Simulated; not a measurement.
# Two structures, one formula

Two isomers of CH4BNaO, closed shell, relaxed at PBE0-D4/def2-TZVP (vibrations not checked).

A:

B1  (-0.407, 0.567, 0.282)
C2  (0.887, -0.381, 0.180)
O3  (1.018, -1.317, -0.616)
Na4  (-0.980, -0.989, -1.510)
H5  (-0.565, 1.083, -0.835)
H6  (-0.332, 1.425, 1.124)
H7  (1.755, -0.216, 0.858)
H8  (-1.376, -0.172, 0.517)
(Å)

B:

C1  (0.318, 1.129, 0.236)
O2  (-0.610, 0.115, -0.105)
B3  (-0.258, -1.189, -0.233)
Na4  (-2.038, -2.846, -0.844)
H5  (1.321, 0.709, 0.367)
H6  (-0.001, 1.610, 1.165)
H7  (0.336, 1.881, -0.557)
H8  (0.932, -1.409, -0.029)
(Å)

Basis: def2-TZVPP; cores frozen in the correlated methods. The outer core shell of Li, Na, Mg and K is correlated. The def2 sets are not built for correlating such inner shells, so the correlated values are less sure here. B3LYP uses VWN-RPA correlation.

Question: Which structure is lower at CCSD(T), and by how much? (To be estimated.)

Answer: Computed: A, by 30.47 kcal/mol (electronic energy, against the other). By their contacts, A is CH₄BNaO ([H]1[BH]23[H][Na]124[O][CH]34) and B is CH₄BNaO ([CH3][O][BH][Na]).

All methods give the same order:

```json
{"method": "PBE-D4", "E(B) − E(A) (kcal/mol)": "28.54"}
{"method": "r2SCAN-D4", "E(B) − E(A) (kcal/mol)": "33.11"}
{"method": "PBE0-D4", "E(B) − E(A) (kcal/mol)": "29.42"}
{"method": "B3LYP-D4", "E(B) − E(A) (kcal/mol)": "27.79"}
{"method": "wB97M-V", "E(B) − E(A) (kcal/mol)": "29.90"}
{"method": "HF", "E(B) − E(A) (kcal/mol)": "28.11"}
{"method": "MP2", "E(B) − E(A) (kcal/mol)": "31.43"}
{"method": "CCSD", "E(B) − E(A) (kcal/mol)": "30.01"}
{"method": "CCSD(T)", "E(B) − E(A) (kcal/mol)": "30.47"}
```

T1 diagnostic: at most 0.015. The restricted Hartree–Fock reference is unstable towards an unrestricted one at one or more of these structures.

Labels in which every atom is bracketed show which atoms are joined, not bond orders.

Wall-clock times with 8 atoms in the input: PBE-D4/def2-TZVPP (2 runs), 2.3 s each; PBE0-D4/def2-TZVPP (2 runs), 2.8 to 3.1 s each; B3LYP-D4/def2-TZVPP (2 runs), 3.2 to 3.3 s each; r2SCAN-D4/def2-TZVPP (2 runs), 4 to 4.8 s each; wB97M-V/def2-TZVPP (2 runs), 9.5 to 10 s each; CCSD(T)/def2-TZVPP (2 runs), 63 to 64 s each. They ran on 2 threads of Arm Neoverse V1 or Arm Neoverse V2. Launch command: `dft run in.yaml --threads 2 --pin off --events-out ev --progress --plain --max-ram 4352MiB`. Each time covers all that its run computed. The hosts were shared, so the times are rough. The program was a development build.
